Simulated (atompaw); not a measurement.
How hard is this B (Z = 5) PAW (atompaw) potential?

- Element: B
- Generator: atompaw 4.2.0.5
- Type: PAW
- Functional: PBEsol
- Relativity: scalar-relativistic
- Frozen core: [He]
- Valence charge: 3
- Reference configuration: 2s2 2p1
- Partial waves: 2s (bound): rc 1.80 bohr; 2s channel at 2.95 Ry: rc 1.80 bohr; 2p (bound): rc 2.75 bohr; 2p channel at 1.85 Ry: rc 2.75 bohr
- Local potential: troulliermartins scheme with l = 2 at 0 Ry, radius 2.30 bohr
- Core correction: smooth core density matched at 2.50 bohr
- Augmentation charge: sinc compensation charge, radius 2.30 bohr; PAW radius 2.75 bohr; waves and projectors: custom polynom gramschmidtortho

The pseudo-atom Hamiltonian at the reference potential is diagonalised in spherical Bessel functions j_l(qr) that vanish at 20 bohr, with q² up to the cutoff. All-electron valence levels (Ry): 2s -0.6880, 2p -0.2613.

How do the lowest levels (Ry) of each channel move with the cutoff, and are there ghosts?

| cutoff (Ry) | s #1 | s #2 | p #1 | d #1 | d #2 | f #1 | f #2 | Σ f·Δε (mRy) |
| --- | --- | --- | --- | --- | --- | --- | --- | --- |
| 8 | -0.6870 | -0.0085 | -0.2603 | 0.0669 | 0.1630 | 0.1130 | 0.2451 | 3.0 |
| 10 | -0.6873 | -0.0085 | -0.2611 | 0.0669 | 0.1630 | 0.1130 | 0.2451 | 1.6 |
| 12 | -0.6876 | -0.0085 | -0.2611 | 0.0669 | 0.1630 | 0.1130 | 0.2451 | 1.0 |
| 15 | -0.6879 | -0.0085 | -0.2612 | 0.0669 | 0.1630 | 0.1130 | 0.2451 | 0.4 |
| 18 | -0.6880 | -0.0085 | -0.2613 | 0.0669 | 0.1630 | 0.1130 | 0.2451 | 0.1 |
| 400 | -0.6880 | -0.0085 | -0.2613 | 0.0669 | 0.1629 | 0.1130 | 0.2451 | 0.0 |

Result: no extra level below or beside the all-electron valence levels (s, p, d, f tested); 10 mRy is reached at 6 Ry and 1 mRy at 12 Ry.

Time and hardware: the atompaw run behind this took 0.87 s (wall time) on one thread (processor not recorded).
